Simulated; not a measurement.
The gradient vanishes at this geometry of C2H4Si.

```xyz
7

Si     0.6097    -0.0718    -0.0145
C      2.1958    -0.2587    -0.0518
C     -1.2449     0.1466     0.0294
H      3.2653    -0.3846    -0.0771
H     -1.5438     0.5456     1.0068
H     -1.5502     0.8457    -0.7592
H     -1.7319    -0.8229    -0.1336
```
Charge 0, spin multiplicity 1.

Task: Minimum or saddle, according to PBE/def2-TZVP, restricted as run?

Result: Saddle of order 2, 243i, 243i cm⁻¹. Modes (cm⁻¹): 243i, 243i, 448, 448, 644, 798, 798, 1222, 1278, 1397, 1397, 2992 (the lowest ones). The lowest imaginary mode moves mainly C2, H7, H4, Si1, H6. Stepping along it and relaxing lowers the energy by 5.30 kcal/mol: the bonds are kept (that point against this one: C–Si 1.65/1.89 against 1.60/1.87 Å; sorted bond angles differing by up to 46°), and the point group is then Cs (minimum). Another start of this set ends 35.2 kcal/mol lower than the final point (C#C[SiH3]; C3v).
